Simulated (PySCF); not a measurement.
**Löwdin shares of the frontier orbitals**

Species: C6H6FN.
Geometry (GFN2-xTB, Å), atoms numbered from 1 in this order:
```xyz
14
C6H6FN angstrom
N      2.2925   -0.1892   -0.0756
C      0.9242   -0.0650   -0.0196
C      0.3113    1.1762   -0.2104
C     -1.0643    1.2867   -0.2241
C     -1.8696    0.1734   -0.0464
C     -1.2505   -1.0477    0.1452
F     -2.0145   -2.1487    0.3296
C      0.1208   -1.1912    0.1632
H      2.8331    0.6491    0.0578
H      2.6922   -1.0252    0.3172
H      0.9289    2.0513   -0.3501
H     -1.5205    2.2537   -0.3716
H     -2.9448    0.2409   -0.0534
H      0.5606   -2.1647    0.3159
```

The calculation used TDDFT CAM-B3LYP/def2-SVPD, vertical, gas phase, core orbitals frozen in the response (PySCF 2.14.0, density-fitted response routines).

Kohn–Sham orbitals with the atoms that hold most of them (Löwdin shares over 4%, at most four atoms; ? is withheld):

```json
{"orbital": "HOMO-3", "ε (eV)": "-11.53", "atoms": "C5 14%, F7 14%, C4 13%, C6 13%"}
{"orbital": "HOMO-2", "ε (eV)": "-10.55", "atoms": "N1 28%, C5 18%, C4 15%, C2 8%"}
{"orbital": "HOMO-1", "ε (eV)": "-8.50", "atoms": "?"}
{"orbital": "HOMO", "ε (eV)": "?", "atoms": "?"}
{"orbital": "LUMO", "ε (eV)": "0.84", "atoms": "C4 23%, C8 18%, C3 13%, C6 12%"}
{"orbital": "LUMO+1", "ε (eV)": "1.22", "atoms": "C2 17%, C6 12%, C3 11%, C5 11%"}
{"orbital": "LUMO+2", "ε (eV)": "1.38", "atoms": "N1 15%, C2 14%, H9 11%, H10 11%"}
```

(1) Give the leading atoms of the HOMO.

(2) Give the leading atoms of the HOMO-1.

(3) What is the HOMO energy, and the HOMO–LUMO gap?

Results:

(1) N1 (bonded to C and 2 H) 25%; C5 (bonded to 2 C and H) 19%; C2 (bonded to 2 C and N) 13%; C3 (bonded to 2 C and H) 13%. By element: carbon 45% or more, nitrogen 25%.

(2) C8 (bonded to 2 C and H) 24%; C6 (bonded to 2 C and F) 17%; C4 (bonded to 2 C and H) 17%; C3 (bonded to 2 C and H) 17%.

(3) ε(HOMO) = -7.38 eV; the gap is 8.22 eV (0.3023 hartree).

The HOMO–LUMO gap is 8.22 eV. Where does the response calculation put the lowest singlet, and from which orbitals?

S1 is at 5.00 eV (f = 0.039), 3.23 eV below the gap, made of HOMO→LUMO (82%), HOMO-1→LUMO+1 (9%). Without the coupling terms of the response equations the lowest excitation would equal the gap.

Give energy, strength and leading configuration of S1 and S2, and follow the Löwdin shares of the leading atoms from the occupied to the empty orbital.

- S1 (5.00 eV, f 0.039), HOMO→LUMO (82%): N1 25% → at most 13%, C5 19% → at most 13%, C4 at most 13% → 23%, C8 at most 13% → 18%
- S2 (5.68 eV, f 0.066), HOMO→LUMO+1 (78%): N1 25% → at most 11%, C5 19% → 11%, C2 13% → 17%, C6 at most 13% → 12%

Löwdin shares depend on the basis, the more so with diffuse functions.

Hardware: Arm Neoverse V2, one thread, no GPU (shared host). Cost: 42 s.
